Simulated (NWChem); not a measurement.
C₂H₆InN; SMILES of its parts N#CC.[InH3]

```xyz
10

In    -0.0022     1.1424     0.0002
H     -1.2155     1.2814    -1.2383
H     -0.4715     1.2923     1.6684
H      1.6691     1.3619    -0.4294
C     -0.0189    -3.8951     0.0012
C      0.0124    -2.4466    -0.0002
N      0.0354    -1.2939    -0.0031
H     -0.5803    -4.2570    -0.8719
H     -0.5068    -4.2581     0.9170
H      1.0052    -4.2922    -0.0410
```
Atoms are numbered in this order, from 1.

All runs: NWChem. Geometry: optimised at PBE0/def2-SVP. Not confirmed as a minimum by frequencies. def2 effective core potentials on In; no spin-orbit coupling.

For level TPSS/STO-3G (all-electron, non-relativistic):

- highest occupied level (eV): -1.95
- orbital gap (eV): 3.16
- dipole (D): 6.32

Q: What are these values for level TPSS/def2-SVP (core potentials)?

A: The highest occupied level (eV) comes out as -6.10, the orbital gap (eV) is 4.90 and the dipole (D) is 7.12.
